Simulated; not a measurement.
`N[SiH](O)N[SiH3]`. The species carries charge 0 and has multiplicity 1.

```json
{"atom": "N1", "x (Å)": "2.212", "y (Å)": "-0.178", "z (Å)": "0.688"}
{"atom": "Si2", "x (Å)": "0.564", "y (Å)": "0.211", "z (Å)": "0.884"}
{"atom": "O3", "x (Å)": "-0.446", "y (Å)": "-0.896", "z (Å)": "1.571"}
{"atom": "N4", "x (Å)": "-0.059", "y (Å)": "0.507", "z (Å)": "-0.691"}
{"atom": "Si5", "x (Å)": "-1.673", "y (Å)": "0.236", "z (Å)": "-1.242"}
{"atom": "H6", "x (Å)": "2.527", "y (Å)": "-0.820", "z (Å)": "-0.021"}
{"atom": "H7", "x (Å)": "2.851", "y (Å)": "-0.135", "z (Å)": "1.465"}
{"atom": "H8", "x (Å)": "0.509", "y (Å)": "1.340", "z (Å)": "1.838"}
{"atom": "H9", "x (Å)": "-0.561", "y (Å)": "-1.735", "z (Å)": "1.122"}
{"atom": "H10", "x (Å)": "0.541", "y (Å)": "1.020", "z (Å)": "-1.319"}
{"atom": "H11", "x (Å)": "-2.037", "y (Å)": "-1.205", "z (Å)": "-1.155"}
{"atom": "H12", "x (Å)": "-1.736", "y (Å)": "0.657", "z (Å)": "-2.667"}
{"atom": "H13", "x (Å)": "-2.691", "y (Å)": "0.998", "z (Å)": "-0.471"}
```

**Question.** What are the harmonic wavenumbers in cm⁻¹ at PBE0-D4/def2-TZVP (finite differences of forces, unscaled)? (Estimate.)

**Answer.** The program gave: 64, 84, 124, 223, 242, 316, 341, 367, 395, 417, 618, 715, 731, 770, 780, 862, 901, 911, 939, 941, 953, 962, 1000, 1186, 1577, 2203, 2217, 2223, 2251, 3609, 3625, 3706, 3912.

**Question.** Is this a minimum?

**Answer.** Yes, all 33 modes are real.

**Question.** Give the ideal-gas thermochemistry at 298.15 K and 1 bar (rigid rotor, harmonic oscillator; point group C1, symmetry number 1).

**Answer.** Zero-point energy 240.3 kJ/mol; H(298) − E = 265.8 kJ/mol; entropy 377.7 J/(mol·K), of which translation 167.3, rotation 114.7, vibration 95.7; G(298) − E = 153.2 kJ/mol. Modes under 100 cm⁻¹ are hindered rotations or soft bends, so the harmonic entropy is rough.

**Question.** And at 400, 500, 600, 800 and 1000 K?

**Answer.** 
```tsv
T (K)	H − E (kJ/mol)	S (J/mol/K)	G − E (kJ/mol)
400	281.3	422.3	112.4
500	299.0	461.7	68.1
600	318.5	497.2	20.2
800	361.5	558.9	-85.6
1000	408.4	611.1	-202.7
```

**Question.** Rotational constants (cm⁻¹)?

**Answer.** 0.194, 0.06025, 0.05014.

Wall times of runs on this molecule (13 atoms): PBE0-D4/def2-TZVP relaxation, 82 s; PBE0-D4/def2-TZVP vibrational analysis, 2.7 min. They ran on 4 threads of AMD EPYC 7B13. The hosts were shared with other jobs. The program was a development build.
